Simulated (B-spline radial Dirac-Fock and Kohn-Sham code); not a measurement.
**Cf⁵⁺: non-radiative channels of the 3p3/2 vacancy**

System: californium as Cf⁵⁺, [Rn] 5f7.

Model: independent-particle radiative and Coulomb Auger rates from relativistic LDA hole-state orbitals, with Dirac-Fock energies. Program: an atomic code on a B-spline grid. Kinetic energies are configuration averages from the vacuum level; the two-hole energies are estimated from single-hole states.

```tsv
transition	kinetic energy (eV)	width (meV)	share (%)
M3-M5N6	207.3	2860	25.2
M3-M5N7	225.9	3480	30.7
M3-M4O3	277.8	147	1.3
M3-M5O1	347.8	338	3.0
M3-M5O2	428.0	369	3.3
M3-M5O3	514.7	349	3.1
M3-M5O4	635.9	120	1.1
M3-M5O5	649.6	181	1.6
M3-M5O7	783.7	131	1.2
M3-N2N3	2078.9	116	1.0
M3-N3N3	2413.3	141	1.2
M3-N3N4	2714.1	214	1.9
M3-N3N5	2777.5	275	2.4
M3-N3N6	3170.7	215	1.9
M3-N3N7	3187.8	244	2.2
M3-N6N7	3943.6	260	2.3
```

Coster-Kronig rates are the weakest part of this model and often come out 1.5 to 2.5 times too large. The listed channels hold 83 % of the non-radiative rate. Summed by principal shells, of 11.3 eV in all: MMN 55.9 %, MNN 18.7 %, MMO 17.2 %, MNO 5.0 %, MMP 2.2 %, MNP 0.5 %.

Values without a named source are computed, but for edge energies of neutral atoms, which are taken from tables.
